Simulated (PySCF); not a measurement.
C2H7AlCl2O (SMILES COC.[Cl][AlH][Cl]), singlet, geometry from GFN2-xTB (such geometries of metal compounds can be far from the true shape). Base run: PySCF with CASSCF(4,5)/STO-3G.

Input for PySCF:
```python
from pyscf import gto, scf, mcscf
import numpy

mol = gto.Mole()
mol.atom = '''
    Al    0.032855   -0.811361    0.037464
    H     1.064254   -1.702085   -0.665856
    Cl    0.319207   -0.558790    2.055794
    Cl   -1.863331   -0.871009   -0.744295
    C     2.009504    1.056260   -1.289407
    O     0.741656    0.890562   -0.693346
    C     0.037588    2.103980   -0.518275
    H     2.641319    1.707111   -0.678345
    H     2.457426    0.066101   -1.350180
    H     1.908826    1.477338   -2.293984
    H    -0.152224    2.579071   -1.485284
    H     0.599281    2.786626    0.125734
    H    -0.911671    1.854176   -0.041739
'''
mol.basis = 'sto-3g'
mol.charge = 0
mol.spin = 0
mol.verbose = 4
mol.build()

mf = scf.RHF(mol)
mf.kernel()
mc = mcscf.CASSCF(mf, 5, 4)
mc.fix_spin_(ss=0.0)
mc.kernel()
occ = numpy.linalg.eigvalsh(mc.fcisolver.make_rdm1(mc.ci, mc.ncas, mc.nelecas))[::-1]
ss = mc.fcisolver.spin_square(mc.ci, mc.ncas, mc.nelecas)[0]
print('natural occupations', occ.round(4), ' <S^2>', round(ss, 4))
```

Each row names what was changed in the base input (with any setting that the change needs).

```
change                                            ΔE vs base (kcal/mol)            natural occupations  <S^2> of the state
------------------------------------------------  ---------------------  -----------------------------  ------------------
base                                                              0.000       1.98 1.98 0.02 0.02 0.00                0.00
correction = SC-NEVPT2                                            -98.3       1.98 1.98 0.02 0.02 0.00                0.00
active space = 4 electrons, 6 orbitals                           -0.186  1.98 1.98 0.02 0.02 0.00 0.00                0.00
solver = newton                                                   0.000       1.98 1.98 0.02 0.02 0.00                0.00
orbitals = fixed (CASCI)                                          20.67       2.00 2.00 0.00 0.00 0.00                0.00
conv_tol = 1e-5                                                   0.000       1.98 1.98 0.02 0.02 0.00                0.00
start = MP2 natural orbitals                                          ?       1.98 1.98 0.02 0.02 0.00                0.00
active space = 6 electrons, 6 orbitals                                ?                              ?                0.00
fix_spin_ = off                                                   0.000       1.98 1.98 0.02 0.02 0.00                0.00
active space = 6 electrons, 7 orbitals                                ?                              ?                0.00
orbitals = fixed (CASCI); correction = SC-NEVPT2                  -92.5       2.00 2.00 0.00 0.00 0.00                0.00
```

**Question.** What belongs in the gaps?

**Answer.** 
- start = MP2 natural orbitals, ΔE vs base (kcal/mol): -5.59
- active space = 6 electrons, 6 orbitals, ΔE vs base (kcal/mol): -14.68
- active space = 6 electrons, 6 orbitals, natural occupations: 1.98 1.98 1.98 0.02 0.02 0.02
- active space = 6 electrons, 7 orbitals, ΔE vs base (kcal/mol): -3.73
- active space = 6 electrons, 7 orbitals, natural occupations: 1.99 1.98 1.98 0.02 0.02 0.01 0.00

Active orbitals are taken around the Fermi level unless the row says otherwise; CASSCF can end in different local minima, and two programs can end on different orbitals. Here the base run is in a higher local minimum: the start from MP2 natural orbitals ends 5.59 kcal/mol lower with the same active space. The run with 6 electrons in 7 orbitals is also in a higher local minimum: at its best orbitals it could not lie above 6 electrons in 6 orbitals, so its -3.73 reflects the starting orbitals, not the effect of adding an orbital. State-averaged rows give the lowest state.
